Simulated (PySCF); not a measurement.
## PBE0 on Bh⁶⁵⁺ (bohrium, charge +65)

Configuration: [Kr] 4d6, high-spin 5D determinant. Calculation: PySCF 2.14, in an uncontracted even-tempered set (17 s from 11 bohr⁻², ratio 2.5; 14 p from 14 bohr⁻², ratio 2.5; 8 d from 14 bohr⁻², ratio 2.5; 4 f from 63 bohr⁻², ratio 2.7; 3 g from 95 bohr⁻², ratio 2.7); the spin-free X2C one-electron Hamiltonian (Gaussian nucleus).

```
Total energy                                                  : -38029.70 hartree
One-electron energy                                           : -44304.87 hartree
Hartree (Coulomb) energy                                      : 6763.97 hartree
Exchange-correlation energy                                   : -488.81 hartree
⟨S²⟩                                                          : 6.0000
⟨L²⟩                                                          : 6.000
Sum of ⟨r⟩                                                    : 5.937 bohr
Sum of ⟨r²⟩                                                   : 1.301 bohr²
Traceless quadrupole moment −½Σ⟨3z² − r²⟩ along its main axis : 0.0207 e·bohr²
Time after the integrals                                      : about 6 core-seconds
```

```json
{"shell": "1s α", "electrons": "1", "mean orbital energy (hartree)": "-6360.46172", "spread (hartree)": "0", "rms radius, mean of both spins (bohr)": "0.0118"}
{"shell": "1s β", "electrons": "1", "mean orbital energy (hartree)": "-6360.45570", "spread (hartree)": "0", "rms radius, mean of both spins (bohr)": "0.0118"}
{"shell": "2s α", "electrons": "1", "mean orbital energy (hartree)": "-1381.54109", "spread (hartree)": "0", "rms radius, mean of both spins (bohr)": "0.0483"}
{"shell": "2s β", "electrons": "1", "mean orbital energy (hartree)": "-1381.21040", "spread (hartree)": "0", "rms radius, mean of both spins (bohr)": "0.0483"}
{"shell": "2p α", "electrons": "3", "mean orbital energy (hartree)": "-1117.01768", "spread (hartree)": "0.14684", "rms radius, mean of both spins (bohr)": "0.0478"}
{"shell": "2p β", "electrons": "3", "mean orbital energy (hartree)": "-1116.68521", "spread (hartree)": "0.05464", "rms radius, mean of both spins (bohr)": "0.0478"}
{"shell": "3s α", "electrons": "1", "mean orbital energy (hartree)": "-467.37350", "spread (hartree)": "0", "rms radius, mean of both spins (bohr)": "0.123"}
{"shell": "3s β", "electrons": "1", "mean orbital energy (hartree)": "-467.20668", "spread (hartree)": "0", "rms radius, mean of both spins (bohr)": "0.123"}
{"shell": "3p α", "electrons": "3", "mean orbital energy (hartree)": "-395.19231", "spread (hartree)": "0.22693", "rms radius, mean of both spins (bohr)": "0.131"}
{"shell": "3p β", "electrons": "3", "mean orbital energy (hartree)": "-395.00723", "spread (hartree)": "0.17801", "rms radius, mean of both spins (bohr)": "0.131"}
{"shell": "3d α", "electrons": "5", "mean orbital energy (hartree)": "-342.50954", "spread (hartree)": "0.27107", "rms radius, mean of both spins (bohr)": "0.121"}
{"shell": "3d β", "electrons": "5", "mean orbital energy (hartree)": "-342.18224", "spread (hartree)": "0.17370", "rms radius, mean of both spins (bohr)": "0.121"}
{"shell": "4s α", "electrons": "1", "mean orbital energy (hartree)": "-216.17280", "spread (hartree)": "0", "rms radius, mean of both spins (bohr)": "0.249"}
{"shell": "4s β", "electrons": "1", "mean orbital energy (hartree)": "-215.32768", "spread (hartree)": "0", "rms radius, mean of both spins (bohr)": "0.249"}
{"shell": "4p α", "electrons": "3", "mean orbital energy (hartree)": "-189.92509", "spread (hartree)": "0.29538", "rms radius, mean of both spins (bohr)": "0.270"}
{"shell": "4p β", "electrons": "3", "mean orbital energy (hartree)": "-189.03781", "spread (hartree)": "0.04626", "rms radius, mean of both spins (bohr)": "0.270"}
{"shell": "4d α", "electrons": "5", "mean orbital energy (hartree)": "-169.23034", "spread (hartree)": "0.36707", "rms radius, mean of both spins (bohr)": "0.271"}
{"shell": "4d β", "electrons": "1", "mean orbital energy (hartree)": "-168.55071", "spread (hartree)": "0", "rms radius, mean of both spins (bohr)": "0.271"}
```

Spin-orbit coupling is strong in this species (close to jj coupling), so the high-spin LS determinant is a model state, not a physical level.

Densities and radii are taken from the X2C orbitals without a picture-change correction, which distorts them close to the nucleus.
